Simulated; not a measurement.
H$_{7}$B$_{3}$N$_{3}$ (SMILES B1NB[NH2+]BN1), charge +1, singlet, at a GFN2-xTB geometry; the program with MP2/STO-3G.

A correct input:

The program was given this input:
Input:
```yaml
crystal:
  periodic: [false, false, false]
  atoms:
    - {symbol: B, position_ang: [0.86251219, -1.19327684, 0.20470020]}
    - {symbol: N, position_ang: [1.39506126, 0.13710217, 0.26582380]}
    - {symbol: B, position_ang: [0.66986180, 1.29721651, 0.08876115]}
    - {symbol: N, position_ang: [-0.82466883, 1.14092094, -0.19571883]}
    - {symbol: B, position_ang: [-1.41304089, -0.26903579, -0.26514000]}
    - {symbol: N, position_ang: [-0.54097915, -1.31871608, -0.06312431]}
    - {symbol: H, position_ang: [1.53770716, -2.12740221, 0.36494437]}
    - {symbol: H, position_ang: [2.38574493, 0.21228932, 0.45529505]}
    - {symbol: H, position_ang: [1.11296446, 2.37378670, 0.14057704]}
    - {symbol: H, position_ang: [-1.03809559, 1.62294398, -1.07286357]}
    - {symbol: H, position_ang: [-1.34412975, 1.67284054, 0.50748952]}
    - {symbol: H, position_ang: [-2.55236918, -0.38238491, -0.48219127]}
    - {symbol: H, position_ang: [-0.90438046, -2.26174200, -0.10372250]}
basis:
  gaussian:
    orbitals: STO-3G
total_charge: 1
magnetization: {spin_polarized: false}
correlation: {method: mp2}
```

It converges to -238.81487 Eh.

Edit:
```diff
 total_charge: 1
-magnetization: {spin_polarized: false}
+magnetization: {spin_polarized: true, initial_magnetization: 1}
 correlation: {method: mp2}
```

What happens when this is run?

initial_magnetization was given the multiplicity, not the unpaired electrons. The program stops before any SCF cycle: `Error: a molecule whose nuclei and cores have a total charge of 43 cannot have a net charge of 1 together with 1 unpaired electrons`.

Edit:
```diff
 total_charge: 1
-magnetization: {spin_polarized: false}
+magnetization: {spin_polarized: true, initial_magnetization: 2}
 correlation: {method: mp2}
```

Predict the outcome of the edited job.

2 unpaired electrons were typed, another state of the same parity. The run ends without an error, but with the wrong result: -238.55772 Eh against -238.81487 Eh for the correct input (161.4 kcal/mol). Signs: <S^2> 2.02 in place of 0.00.

Edit:
Input:
```diff
   atoms:
-    - {symbol: B, position_ang: [0.86251219, -1.19327684, 0.20470020]}
-    - {symbol: N, position_ang: [1.39506126, 0.13710217, 0.26582380]}
-    - {symbol: B, position_ang: [0.66986180, 1.29721651, 0.08876115]}
-    - {symbol: N, position_ang: [-0.82466883, 1.14092094, -0.19571883]}
-    - {symbol: B, position_ang: [-1.41304089, -0.26903579, -0.26514000]}
-    - {symbol: N, position_ang: [-0.54097915, -1.31871608, -0.06312431]}
-    - {symbol: H, position_ang: [1.53770716, -2.12740221, 0.36494437]}
-    - {symbol: H, position_ang: [2.38574493, 0.21228932, 0.45529505]}
-    - {symbol: H, position_ang: [1.11296446, 2.37378670, 0.14057704]}
-    - {symbol: H, position_ang: [-1.03809559, 1.62294398, -1.07286357]}
-    - {symbol: H, position_ang: [-1.34412975, 1.67284054, 0.50748952]}
-    - {symbol: H, position_ang: [-2.55236918, -0.38238491, -0.48219127]}
-    - {symbol: H, position_ang: [-0.90438046, -2.26174200, -0.10372250]}
+    - {symbol: B, position_ang: [1.62991182, -2.25496642, 0.38682732]}
+    - {symbol: N, position_ang: [2.63628371, 0.25908555, 0.50233418]}
+    - {symbol: B, position_ang: [1.26585534, 2.45138393, 0.16773426]}
+    - {symbol: N, position_ang: [-1.55839823, 2.15602811, -0.36985499]}
+    - {symbol: B, position_ang: [-2.67026028, -0.50840396, -0.50104198]}
+    - {symbol: N, position_ang: [-1.02230243, -2.49201223, -0.11928766]}
+    - {symbol: H, position_ang: [2.90584539, -4.02020753, 0.68964491]}
+    - {symbol: H, position_ang: [4.50840452, 0.40116867, 0.86038295]}
+    - {symbol: H, position_ang: [2.10319802, 4.48580674, 0.26565211]}
+    - {symbol: H, position_ang: [-1.96171636, 3.06691964, -2.02741832]}
+    - {symbol: H, position_ang: [-2.54003710, 3.16121047, 0.95901620]}
+    - {symbol: H, position_ang: [-4.82327872, -0.72260275, -0.91120944]}
+    - {symbol: H, position_ang: [-1.70903138, -4.27407294, -0.19600712]}
 basis:
```

What does the program do after this edit?

Coordinates in bohr were typed under position_ang. The run ends without an error, but with the wrong result: -236.30173 Eh against -238.81487 Eh for the correct input (2.51 Eh).

Edit:
```diff
   atoms:
-    - {symbol: B, position_ang: [0.86251219, -1.19327684, 0.20470020]}
+    - {symbol: B, position: [0.86251219, -1.19327684, 0.20470020]}
```

What does the program do after this edit?

position was typed without its unit. The program stops before any SCF cycle: `Error: invalid value for 'crystal.atoms': an atom of a molecule in open space has symbol and position_ang alone`.
